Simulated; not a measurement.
Values are calculated unless marked as measured or tabulated.
Q: All-electron atom: Fr XXXV in [Kr] 4d10 4f7. Level of theory: Dirac Kohn-Sham, revPBE, spin-unpolarised, spherical densities, point nucleus; open shells fill j = l - 1/2 first (a radial shooting solver on a logarithmic mesh with Libxc functionals). Some entries of the table are withheld. Estimate them.

orbital  occ.  eigenvalue (hartree)  <r^2> (bohr^2)
1s1/2       2             -3764.553       0.0003051
2s1/2       2             -724.4870        0.004538
2p1/2       2                   (1)        0.003163
2p3/2       4                   (2)        0.004336
3s1/2       2             -211.8167         0.02919
3p1/2       2                   (3)         0.02637
3p3/2       4                   (4)         0.03246
3d3/2       4             -157.3498         0.02452
3d5/2       6             -152.2526         0.02615
4s1/2       2             -81.71161          0.1292
4p1/2       2             -76.58963          0.1285
4p3/2       4             -69.77944          0.1519
4d3/2       4             -61.58173          0.1480
4d5/2       6             -60.24072          0.1549
4f5/2       6             -49.82309          0.1368
4f7/2       1             -49.45318          0.1396
5s1/2       0                   (5)          0.4370
5p1/2       0             -39.70339             (6)
5p3/2       0             -37.28230             (7)

A: 
(1) 2p1/2 eigenvalue (hartree): -698.8333
(2) 2p3/2 eigenvalue (hartree): -591.8488
(3) 3p1/2 eigenvalue (hartree): -200.2762
(4) 3p3/2 eigenvalue (hartree): -175.8340
(5) 5s1/2 eigenvalue (hartree): -41.97679
(6) 5p1/2 <r^2> (bohr^2): 0.4521
(7) 5p3/2 <r^2> (bohr^2): 0.5126

The run behind this took 0.12 s of wall time on one thread (processor not recorded).
